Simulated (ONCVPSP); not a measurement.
PBE ONCV dataset for Pa (Z = 91), scalar-relativistic all-electron reference.

```json
{
 "Element": "protactinium",
 "Generator": "ONCVPSP 4.0.1",
 "Type": "optimised norm-conserving Vanderbilt (ONCV)",
 "Functional": "PBE",
 "Relativity": "scalar-relativistic",
 "Frozen core": "[Xe] 4f14 5d10",
 "Valence charge": "13",
 "Reference configuration": "5f2 6s2 6p6 6d2 7s1",
 "Partial waves": "6s+7s: rc 2.50 bohr, ncon 4, nbas 8, qcut 6.1 1/bohr, 2 projectors; 6p: rc 2.75 bohr, ncon 5, nbas 9, qcut 6.4 1/bohr, 1 projector; 6d: rc 3.30 bohr, ncon 4, nbas 7, qcut 3.2 1/bohr, 2 projectors, debl 2.3 Ha; 5f: rc 1.90 bohr, ncon 4, nbas 8, qcut 10 1/bohr, local",
 "Local potential": "the f channel",
 "Core correction": "Teter function, fcfact 3.25, rcfact 1.3"
}
```

* Cutoffs needed: 35 Ha and 40 Ha (the cutoffs (Ha) at which the residual kinetic energy of the hardest occupied pseudo-wave falls to 1 and 0.1 mHa per electron)
* Ghost test: ghosts flagged at negative energy: s at -134.4 eV, p at -52.2 eV; GHOST(+) flagged for d at 92.7 eV; a true bound ghost makes a file unfit for plane-wave use
* Configuration tests: 2 of 4 tests not solved or not reliable
* rms error of d²Exc/dni dnj: 5.58 mHa without and 2.11 mHa with the model core

Run time: the ONCVPSP run behind this needed 5.6 s of wall time on one thread (processor not recorded).
